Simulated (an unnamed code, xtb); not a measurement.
One start relaxed at several levels (xtb for GFN2-xTB, else the unnamed code in def2-TZVP; the unnamed code runs unrestricted): Al(Me)Cl (intended: SMILES [CH3][Al][Cl]), flat 2D drawing taken as the geometry.

```xyz
6

Al     0.9469    -0.9267     0.4560
C     -0.1127     0.5457    -0.4679
H     -0.6828     1.3378    -0.9649
H      0.7581     0.7848    -1.0854
H     -0.9828     0.3067     0.1491
Cl     0.0734    -2.0484     1.9131
```
Charge 0, spin multiplicity 2.

The start has about Cs symmetry, which a relaxation tends to keep; saddle points are then followed down their imaginary modes, and whether a run stops on one can hang on numerical noise. Bonds are judged by distance (1.2 times the sum of covalent radii, 1.32 for bridging hydrogen, 1.5 where pieces are held stiffly; atoms across a flat four-ring of two O, N, S or halogen bridges, and doubly bridged s-block atoms, are not joined).

The multiplicity alone is fixed; the levels may sit in different spatial states.

```json
[
 {"level": "GFN2-xTB", "first stationary point": "minimum", "lowering from it (kcal/mol)": "0.0", "final structure": "same bonds", "point group": "Cs", "Al–C bonds (Å)": "2.023", "Al–Cl bonds (Å)": "2.049", "C–H bonds (Å)": "1.093 to 1.095", "lowest mode (cm⁻¹)": "57", "rough cost (core-s, shared machine)": "-"},
 {"level": "PBE", "first stationary point": "saddle of order 2, 1297i, 252i cm⁻¹", "lowering from it (kcal/mol)": "54.6", "final structure": "same bonds", "point group": "Cs", "Al–C bonds (Å)": "1.980", "Al–Cl bonds (Å)": "2.140", "C–H bonds (Å)": "1.098 to 1.101", "lowest mode (cm⁻¹)": "58", "rough cost (core-s, shared machine)": "200"},
 {"level": "PBE0", "first stationary point": "saddle of order 2, 1302i, 52i cm⁻¹", "lowering from it (kcal/mol)": "56.8", "final structure": "same bonds", "point group": "Cs", "Al–C bonds (Å)": "___", "Al–Cl bonds (Å)": "___", "C–H bonds (Å)": "___", "lowest mode (cm⁻¹)": "64", "rough cost (core-s, shared machine)": "200"}
]
```

Q: Estimate the withheld PBE0 entries.

A: 
- PBE0, Al–C bonds (Å): 1.964
- PBE0, Al–Cl bonds (Å): 2.123
- PBE0, C–H bonds (Å): 1.091 to 1.095

GFN2-xTB: The run left the plane of its flat start without a push: numerical noise or an electronic solution of lower symmetry broke it.
GFN2-xTB: This xTB method has no spin polarisation; the multiplicity only sets the occupations.
PBE: At the end point <S²> = 0.75.
PBE0: At the end point <S²> = 0.75.  As with PBE, the large drop comes from the methyl carbon, held planar at the saddle, becoming tetrahedral.
